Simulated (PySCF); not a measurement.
The aim was a calculation of H7NSSi2, singlet, geometry from GFN2-xTB with PBE0/6-31G, IEF-PCM(water) (PySCF).

Here is a job for PySCF.
```python
from pyscf import gto, scf, dft, solvent

mol = gto.M(
    atom='''
Si    1.44486497   -1.19347556    1.14358929
S     0.63546973   -0.34605894   -0.64109971
Si   -1.09597578    0.76877889    0.04465409
N    -1.91741155    1.53093758   -1.25317540
H     0.44271710   -2.06683452    1.74426781
H     1.78516210   -0.11347505    2.06318944
H     2.61033911   -1.91738454    0.66974168
H    -2.01828024   -0.18177172    0.64716082
H    -0.61722364    1.81632271    0.93379421
H    -1.45007074    2.28361860   -1.73426389
H    -2.38272696    0.94565799   -1.92947450
''',
    basis='6-31g',
    verbose=4,
)

mf = dft.RKS(mol)
mf.xc = 'pbe0'
mf = mf.PCM()
mf.with_solvent.method = 'IEF-PCM'
mf.with_solvent.eps = 1.78
mf.kernel()
```

Output, abridged:

```
PySCF version 2.14.0

[INPUT] verbose = 4
[INPUT] num. atoms = 11
[INPUT] num. electrons = 58
[INPUT] charge = 0
[INPUT] spin (= nelec alpha-beta = 2S) = 0
[INPUT] symmetry False subgroup None
[INPUT] Mole.unit = angstrom
[INPUT] Symbol           X                Y                Z      unit          X                Y                Z       unit  Magmom
[...]
nuclear repulsion = 278.744808306079
number of shells = 40
number of NR pGTOs = 188
number of NR cGTOs = 62
basis = 6-31g
ecp = {}

******** <class 'pyscf.solvent._attach_solvent.PCMRKS'> ********
method = PCMRKS
initial guess = minao
damping factor = 0
level_shift factor = 0
DIIS = <class 'pyscf.scf.diis.CDIIS'>
diis_start_cycle = 1
diis_space = 8
diis_damp = 0
SCF conv_tol = 1e-09
SCF conv_tol_grad = None
SCF max_cycles = 50
direct_scf = True
direct_scf_tol = 1e-13
XC library pyscf.dft.libxc version 7.1.2
    S. Lehtola, C. Steigemann, M. J. T. Oliveira, and M. A. L. Marques,  SoftwareX 7, 1–5 (2018)
XC functionals = pbe0
    C. Adamo and V. Barone,  J. Chem. Phys. 110, 6158 (1999)
    M. Ernzerhof and G. E. Scuseria,  J. Chem. Phys. 110, 5029 (1999)
radial grids:
    Treutler-Ahlrichs [JCP 102, 346 (1995); DOI:10.1063/1.469408] (M4) radial grids

becke partition: Becke, JCP 88, 2547 (1988); DOI:10.1063/1.454033
pruning grids: <function nwchem_prune>
grids dens level: 3
symmetrized grids: False
atomic radii adjust function: <function treutler_atomic_radii_adjust>
small_rho_cutoff = 0
******** <class 'pyscf.solvent.pcm.PCM'> (In testing) ********

WARN: PCM is an experimental feature. It is still in testing.
Features and APIs may be changed in the future.

lebedev_order = 29 (302 grids per sphere)
eps = 1.78
frozen = False
Set gradient conv threshold to 3.16228e-05
Initial guess from minao.
tot grids = 139800
PCM E_diel = -0.000155503985339505
Solvent Energy = -0.000155503985339505
init E= -1035.75894940149
[...]
PCM E_diel = -0.00599600458840116
Solvent Energy = -0.00599600458840116
cycle= 1 E= -1035.5141464597  delta_E= 0.245  |g|= 0.436  |ddm|= 2.94
[...]
PCM E_diel = -0.00302751369807384
Solvent Energy = -0.00302751369807384
cycle= 2 E= -1035.48487715748  delta_E= 0.0293  |g|= 0.568  |ddm|= 1.32
[...]
PCM E_diel = -0.0037634718557098
Solvent Energy = -0.0037634718557098
cycle= 3 E= -1035.56820642565  delta_E= -0.0833  |g|= 0.0501  |ddm|= 0.753
[...]
PCM E_diel = -0.00396842045704303
Solvent Energy = -0.00396842045704303
cycle= 4 E= -1035.56879523389  delta_E= -0.000589  |g|= 0.0203  |ddm|= 0.0931
[...]
PCM E_diel = -0.00387545615947109
Solvent Energy = -0.00387545615947109
cycle= 5 E= -1035.56892980955  delta_E= -0.000135  |g|= 0.00263  |ddm|= 0.0349
[...]
PCM E_diel = -0.00388720671439545
Solvent Energy = -0.00388720671439545
cycle= 6 E= -1035.56893247792  delta_E= -2.67e-06  |g|= 0.000422  |ddm|= 0.00563
[...]
PCM E_diel = -0.00388625885660827
Solvent Energy = -0.00388625885660827
cycle= 7 E= -1035.56893255316  delta_E= -7.52e-08  |g|= 4.57e-05  |ddm|= 0.00099
[...]
PCM E_diel = -0.00388612536698404
Solvent Energy = -0.00388612536698404
cycle= 8 E= -1035.56893255415  delta_E= -9.83e-10  |g|= 1.38e-05  |ddm|= 0.000138
[...]
PCM E_diel = -0.0038861490289189
Solvent Energy = -0.0038861490289189
Extra cycle  E= -1035.56893255418  delta_E= -3.23e-11  |g|= 1.16e-05  |ddm|= 4.87e-05
converged SCF energy = -1035.56893255418
```

What went wrong, and how is it mended?

The optical dielectric constant of water was typed for the static one. The run ends without an error, but with the wrong result: -1035.56893 Eh against -1035.57667 Eh for the correct input (4.86 kcal/mol). Mend: 78.3553.
```diff
 mf.with_solvent.method = 'IEF-PCM'
-mf.with_solvent.eps = 1.78
+mf.with_solvent.eps = 78.3553
 mf.kernel()
```
